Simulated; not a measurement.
Reactions of CH5F2NOSi, SMILES `N[SiH](F)OCF`.

Gas-phase electronic energies from the program, PBE0-D4/def2-TZVP geometries. CCSD(T)/CBS adds triple-zeta CCSD(T) − MP2 to the extrapolated MP2 energy (def2 sets, frozen cores). This one scheme is used for every species. One conformer a species, not always the lowest.

(1) Order these by ΔE at CCSD(T)/CBS, lowest first. (Estimate.)
A. `N[SiH](F)OCF` + `N=CO` → `N[SiH](F)/N=C/O` + `OCF`
B. `N[SiH](F)OCF` + CH₃OH → `CO[SiH](N)F` + `OCF`
C. `N[SiH](F)OCF` + H₂ → `N[SiH2]F` + `OCF`
D. `N[SiH](F)OCF` + `C=C(O)S` → `C=C(O)SCF` + `N[SiH](O)F`

Largest T1 diagnostic: 0.014, for `N=CO`.

Answers

(1) D (-24.3 kJ/mol), B (-6.4 kJ/mol), A (+42.1 kJ/mol), C (+90.9 kJ/mol).

Wall-clock times of runs on species here: PBE0-D4/def2-TZVP vibrational analysis (8 runs), 0.15 s to 1.7 min each. They ran on 2 to 4 threads of various AMD EPYC and Arm Neoverse processors (where recorded). Some shared hosts; development build.
